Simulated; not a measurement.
Isolated molecules relaxed with PBE0-D4/def2-TZVP; ΔE leaves out vibrations. CCSD(T)/CBS is the MP2 limit (def2-TZVPP, def2-QZVPP) plus CCSD(T) − MP2 in def2-TZVPP, frozen cores. This one scheme is used for every species. Functionals use def2-TZVPP. For Ga outer-core shells are correlated without core-valence functions, which leaves a few kJ/mol of doubt a bond. Scalar relativity is left out up to krypton. Each species was taken in one conformer, which may not be the lowest.

Consider the cleavage of the Al–Ga bond: `C[SiH2][AlH][GaH2]` + `[AlH2][SH]` → `C[SiH2][AlH][S][AlH2]` + `[GaH3]`.

```json
{"level": "r2SCAN0-D4", "ΔE (kcal/mol)": "-24.6"}
{"level": "BLYP", "ΔE (kcal/mol)": "-19.1"}
{"level": "LC-ωPBE", "ΔE (kcal/mol)": "-23.6"}
{"level": "CCSD/def2-SVP", "ΔE (kcal/mol)": "-23.9"}
```

Question: What does CCSD(T)/CBS give? (An estimate is asked.)

Answer: The calculation gave: -23.9 kcal/mol. The listed levels differ from it by -0.7, 4.8, 0.3, 0.0 kcal/mol.

Largest T1 diagnostic among the species: 0.013.

Leaving LDA and LC-ωPBE aside and taking each functional with its dispersion term where it has one, the values, not all of them listed here, spread over 4.0 kcal/mol, from B97M-V to PBE-D4. LDA lies −2.1 kcal/mol from PBE without D4. From BLYP to BHLYP (50 % exact exchange), in def2-TZVPP and without D4, ΔE moves by −3.7 kcal/mol.

CCSD(T)/CBS has its own doubt, a few kJ/mol and more with outer-core shells, so smaller differences from it don't rank the levels.

Wall-clock times of runs on species here (4 to 13 atoms): PBE-D4/def2-TZVPP single point (4 runs), 0.8 to 4 s each; PBE0-D4/def2-TZVP vibrational analysis (4 runs), 14 s to 4.6 min each. They ran on 2 to 4 threads of AMD EPYC 7B13 or Arm Neoverse V1 (where recorded). Some hosts were shared, so the times are rough. The program was a development build.
